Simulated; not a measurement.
The gradient vanishes at this geometry of CrH3 (point group C3v).

```xyz
4

Cr    -0.0050     0.0005    -0.3779
H      1.5209    -0.0076     0.1055
H     -0.7513     1.3191     0.1384
H     -0.7647    -1.3121     0.1340
```
Charge 0, spin multiplicity 2.

Problem. Minimum or saddle, according to B3LYP (VWN5)/def2-TZVP, unrestricted as run?

Solution. Minimum. Harmonic wavenumbers (cm⁻¹): 459, 668, 668, 1817, 1817, 1851. At this level the state lies 1.01 eV above the minimum found at multiplicity 4. <S²> is 1.77 against 0.75 for a pure state, so the energy is that of a mixture of spin states.
